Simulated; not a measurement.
Polarisabilities and homonuclear dispersion coefficients (atomic units). Method: scalar-relativistic Kohn-Sham, PBE, spin-polarised, spherical densities, finite nucleus; open shells are filled with parallel spins first (spin-orbit coupling, left out, can overturn this in heavy ions); Fermi nuclear charge, rms radius of each element as measured or else 0.836 A^(1/3) + 0.57 fm; computed with a radial shooting solver on a logarithmic mesh with Libxc functionals. Response by self-consistent Sternheimer equations with the Hartree and adiabatic LDA kernel, the relativistic mass of each level held fixed and spin-orbit coupling left out. For heavy and open-shell atoms this level of theory can miss by tens of per cent. "Uncoupled" leaves out the induced potential. Quadrupole and octupole values are given only where no p, d or f shell is open.

| species | configuration | alpha1 (bohr^3) | alpha1, uncoupled | alpha2 (bohr^5) | alpha3 (bohr^7) | C6 | C8 | recommended alpha1 |
|---|---|---|---|---|---|---|---|---|
| Yb3+ | [Xe] 4f13 | 4.698 | 9.472 | - | - | 23.46 | - | - |
| Cd | [Kr] 4d10 5s2 | 47.44 | 88.77 | 455.4 | 8121 | 424.7 | 22110 | 46 +/- 2 |
| Si+ | [Ne] 3s2 3p1 | 18.90 | 31.08 | - | - | 99.13 | - | - |
| Cm | [Rn] 5f7 6d1 7s2 | 135.4 | 260.6 | - | - | 2053 | - | 144 +/- 25 |
| Ti2+ | [Ar] 3d2 | 5.461 | 6.754 | - | - | 16.16 | - | - |
| Nd3+ | [Xe] 4f3 | 7.018 | 12.81 | - | - | 41.57 | - | - |
| Cf3+ | [Rn] 5f9 | 7.655 | 16.69 | - | - | 54.54 | - | - |
| Hs3+ | [Rn] 5f14 6d4 7s1 | 12.93 | 21.33 | - | - | 99.38 | - | - |
| Rb3+ | [Ar] 3d10 4s2 4p4 | 4.957 | 7.864 | - | - | 20.26 | - | - |
| Li | [He] 2s1 | 137.7 | 158.4 | 1652 | 45600 | 1076 | 83740 | 164.113 +/- 0.0005 |

Recommended values: Schwerdtfeger and Nagle, table of static dipole polarisabilities (2023 update), measured or computed.

Time and hardware: 10 timed runs behind this needed 0.12 to 1.9 s of wall time each (median 1 s), on one thread (processor not recorded).
